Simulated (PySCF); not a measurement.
# Unknown compound

An unknown has the formula C8H7N. Its calculated NMR data are:

1H NMR (300 MHz, computed): δ 7.79 (s, 1H), 7.78 (m, 1H), 7.69 (m, 1H), 7.68 (m, 1H), 2.56 (s, 3H).

13C{1H} NMR (computed): δ 145.0 (C), 139.9 (CH), 138.3 (CH), 136.9 (CH), 134.5 (CH), 124.7 (C), 117.8 (C), 23.9 (CH3).

PySCF calculation with structure optimised with GFN2-xTB and PBE0/pcSseg-1 with gauge-including orbitals; no solvent, no relativistic terms, one computed conformer, equivalent nuclei averaged.

Chemical shifts δ = σref − σ; 1H (σ = 31.72 ppm) and 13C (σ = 186.93 ppm) vs TMS, all at this level.

Which of these isomers gave the spectra?
A. C=C=C=Cn1cccc1
B. Cc1cccc(C#N)c1
C. C=C1C=C/C1=C/CC#N
D. CC#Cc1ccccn1
E. N#CC1=CC=CC12CC2
F. C#C/C(C=C)=C(/C)C#N

## Answers

B. 

Rings plus π bonds: 6 (1 ring in the answer). 8 carbon signals for 8 carbons: no two carbons are equivalent. Carbon types of the structure: 3 × C, 4 × CH, 1 × CH3, which accounts for all hydrogens. δC 145.0, 117.8: substituted aromatic carbon. δC 139.9, 138.3, 136.9, 134.5: aromatic CH; the aromatic region. δC 124.7: nitrile carbon; C≡N carbons fall here, among the sp2 signals but without a proton. δC 23.9: methyl carbon on an aromatic ring; saturated and bonded to C and H only. δH 2.56: hydrogen on a methyl carbon on an aromatic ring; benzylic-type position, deshielded by the ring.

The others: C#C/C(C=C)=C(/C)C#N has carbons computed at 141.1, 136.7, 133.7, 125.6, 122.5, 99.4, 82.7, 18.6, with a different DEPT pattern; C=C=C=Cn1cccc1 would give 6 carbon signals, not 8; C=C1C=C/C1=C/CC#N would give 6 signals for carbon-bound and other non-exchanging H, not 5; N#CC1=CC=CC12CC2 would give 7 carbon signals, not 8; CC#Cc1ccccn1 has carbons computed at 155.4, 149.0, 141.3, 133.6, 126.2, 96.0, 87.6, 5.7.

Shifts are as computed. Against solution values, carbons near 30 ppm lie about +3 ppm off and those near 130 ppm about +5 ppm. Of 1211 compounds with measured shifts, 218 miss one by over three times the rms of a fit or turn the order of signals round; such compounds aren't used in these exercises. No couplings were computed; multiplicities are counted from neighbouring protons, with m where these are inequivalent, close in shift, in a saturated or five-membered ring or joined by F or P, and br s for small geminal =CH2 splittings.

Cost: 6 timed runs behind this (PBE0/pcSseg-1 NMR shielding; inputs of 16 atoms) took 21 to 83 s of wall time each (median 27 s), on one thread of Intel Xeon at 2.5 GHz (where recorded). Some hosts were shared with other jobs, which can slow a run.
